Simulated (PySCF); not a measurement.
A GIAO shielding run with PySCF 2.14.0 with density-fitted response routines (density fitting, non-relativistic, gas phase) on SMILES C#C[C@H](C)[SiH2]NCC, C6H13NSi:

```
$ OMP_NUM_THREADS=1 python probes_run.py task.json out

{"job": {"kind": "nmr", "xc": "PBE0", "basis": "pcSseg-1"}, "charge": 0, "multiplicity": 1}
C     -1.640477     1.331907     2.252801
C     -1.724170     1.015255     1.100410
C     -1.807221     0.606204    -0.281046
C     -3.073935    -0.211518    -0.520419
Si    -0.244971    -0.382542    -0.769170
N      1.063735     0.651147    -0.375094
C      2.441817     0.299653    -0.615472
C      3.041868    -0.575270     0.482046
H     -1.580416     1.621777     3.259261
H     -1.857943     1.513758    -0.892223
H     -3.964210     0.365563    -0.271167
H     -3.069690    -1.110703     0.091812
H     -3.135480    -0.509659    -1.564700
H     -0.205026    -0.589185    -2.221397
H     -0.289068    -1.698336    -0.104983
H      0.963871     1.229077     0.447782
H      3.031381     1.218464    -0.711223
H      2.481201    -0.232022    -1.567647
H      2.484205    -1.504799     0.559076
H      4.081152    -0.803342     0.259870
H      2.994456    -0.063783     1.441009
```

Hardware: 1 thread of an Arm Neoverse N1, shared host. The job also computes population analyses, field gradients.

Q: How large is the calculation?

A: 70 electrons, 208 basis functions and 1093 auxiliary functions.

Q: How long does it take, and how much memory does it need?

A: 84 s of wall time, with 14 SCF cycles and 5 response iterations; peak memory 1 GiB. Times on a shared host scatter by some tens of per cent.
